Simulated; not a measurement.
Reactions of FH$_{3}$Sn, SMILES `[F][SnH3]`.

Program: an electronic-structure code. Geometries: PBE0-D4/def2-TZVP. ΔE: electronic, gas phase. CBS: MP2 limit from def2 TZ/QZ plus the TZ coupled-cluster correction, frozen cores. This one scheme is used for every species. DFT in def2-TZVPP. Open shells (•) are unrestricted, without spin–orbit coupling. def2 core potentials past Kr. For Se, Sn outer-core shells are correlated without core-valence functions, which leaves a few kJ/mol of doubt a bond. Scalar relativity is left out up to krypton. Each species was taken in one conformer, which may not be the lowest.

```tsv
reaction	PBE0-D4 (kJ/mol)	B2PLYP (kJ/mol)	CCSD/CBS(def2) (kJ/mol)
`[F][SnH3]` + `CCO[SiH](C)F` → `C[CH2][SnH2][F]` + `C[SiH](O)F`	-63	-63	-71
`[F][SnH3]` + `C[SeH]` → `C[Se][SnH3]` + H–F	-27	-12	-25
`[F][SnH3]` + `O=CO` → `O=C[O][SnH3]` + H–F	10	14	5
`[F][SnH3]` + CH₃NH₂ → `C[NH][SnH3]` + H–F	67	74	64
`[F][SnH3]` + `F[C](F)F`• → `[F][SnH2]`• + trifluoromethane	-136	-139	-138
`[F][SnH3]` + `CC(C)OB(S)Cl` → `CC(C)[O][SnH2][F]` + `SBCl`	103	96	92
`[F][SnH3]` + `CSS` → `CS[S][SnH3]` + H–F	-14	1	-11
`[F][SnH3]` + `[OH][AlH][SiH3]` → `[OH][Al]([SiH3])[SnH3]` + H–F	-7	13	3
```

Problem. Give the CCSD(T)/CBS values in the same order. (Best estimate.)

Solution. The program gave: -72, -27, 1, 61, -139, 90, -15, 0 kJ/mol.

Largest T1 diagnostic: 0.017, for `O=C[O][SnH3]`.

Wall-clock times of runs on species here (2 to 15 atoms): PBE0-D4/def2-TZVPP single point (21 runs), 0.15 to 9.5 s each on 2 to 4 threads, plus one NVIDIA H100 GPU for 3 of the runs; PBE0-D4/def2-TZVP vibrational analysis (17 runs), 1.2 s to 2.7 min each on 2 to 4 threads. They ran on various AMD EPYC, Arm Neoverse and Intel Xeon processors (where recorded). Some hosts and some GPUs were shared, and the program was a development build.
